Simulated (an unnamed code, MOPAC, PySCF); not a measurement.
C2H3F3OTe, SMILES `C(F)(F)(C[Te]O)F` (H–O–Te–C torsion -81°, O–Te–C–C torsion 80°), neutral singlet in the gas phase. In the def2 sets core potentials replace the inner electrons of Te.

Z-matrix (Å, degrees):
```
C
H 1 1.0980
H 1 1.0990 2 109.32
C 1 1.5083 2 109.34 3 119.90
F 4 1.3417 1 112.22 2 -176.48
F 4 1.3460 5 107.28 1 -122.13
F 4 1.3494 5 107.51 6 -114.84
Te 1 2.1763 2 105.47 3 -117.07
O 8 2.0109 1 93.44 2 -39.58
H 9 0.9700 8 106.12 1 -81.27
```
Charge 0, multiplicity 1.

All levels are single points at this geometry (B3LYP-D3(BJ)/def2-SVP); Pople sets use spherical d functions. Orbital energies aren't observables, and empty levels follow the basis.

PM6 in MOPAC gives HOMO (eV) = -9.10.

Problem. Estimate the HOMO (eV) from each of these levels: B3LYP-D3(BJ)/def2-TZVP in the unnamed code; PBE-D3(BJ)/def2-TZVP in the unnamed code; B3LYP/6-31G* (LANL2DZ on Te) in PySCF; PM3 in MOPAC; PM7 in MOPAC.

Solution. 
```json
[
 {"level": "B3LYP-D3(BJ)/def2-TZVP in the unnamed code", "HOMO (eV)": "-6.33"},
 {"level": "PBE-D3(BJ)/def2-TZVP in the unnamed code", "HOMO (eV)": "-5.40"},
 {"level": "B3LYP/6-31G* (LANL2DZ on Te) in PySCF", "HOMO (eV)": "-6.21"},
 {"level": "PM3 in MOPAC", "HOMO (eV)": "-9.38"},
 {"level": "PM7 in MOPAC", "HOMO (eV)": "-8.16"}
]
```
